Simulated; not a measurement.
A geometry optimisation was started from the structure below. [SiH2(Me)2]+ (intended: bonds 6 C–H, 2 C–Si, 2 H–Si), every atom displaced at random, sigma 0.40 A.

```xyz
11

Si     0.2970    -0.6288    -0.7879
C      1.3438     0.1224    -0.1707
C     -1.1672    -0.0378     0.0467
H      1.3460    -2.1273    -0.0787
H     -0.3072    -0.6044    -1.8932
H      1.1407     1.6202     0.4181
H      2.1534     0.1914    -0.9385
H      1.1284     0.5756     1.2477
H     -1.7870    -0.9761     0.1148
H     -2.5381     1.5172     1.1696
H     -1.6098     0.3477     0.8721
```
Charge +1, spin multiplicity 2.

Task: Describe the outcome of relaxing it with B3LYP (VWN5)/def2-TZVP, unrestricted.

Result: After 51 energy evaluations the energy has fallen by 1396.3 kJ/mol and it ends as a complex of C2H7Si + H (closest contact H10···H11 2.5 Å, total charge +1). Against the start: No longer counted as bonds: Si1–H5 (1.26 → 2.42 Å). Newly counted as bonds: Si1–H4 (1.96 → 1.47 Å), C2–H6 (1.62 → 1.09 Å), C2–H8 (1.50 → 1.10 Å), C3–H5 (2.20 → 1.10 Å). The end point (C1): minimum of the loosely bound pieces.

Final geometry:
```xyz
11

Si     0.5055    -0.7704    -0.2779
C      1.6698     0.5473     0.1978
C     -1.3109    -0.6560    -0.2163
H      1.0852    -2.0390    -0.7499
H     -1.7240    -0.9018    -1.2028
H      1.1770     1.4527     0.5502
H      2.3089     0.7861    -0.6626
H      2.3464     0.1666     0.9738
H     -1.6906    -1.4284     0.4664
H     -2.6958     2.5210     0.8175
H     -1.6715     0.3219     0.1038
```

Another start of this set ends 88.4 kJ/mol lower at this level (CH5Si + CH3, closest contact Si···C 2.27 Å; Cs). At the end point <S²> = 0.75. Which piece holds the charge and spin is not read from the run. Distances between the pieces and their soft modes are only loosely converged. Bonds are judged by distance (1.2 times the sum of covalent radii, 1.32 for bridging hydrogen, 1.5 where pieces are held stiffly; atoms across a flat four-ring of two O, N, S or halogen bridges, and doubly bridged s-block atoms, are not joined).
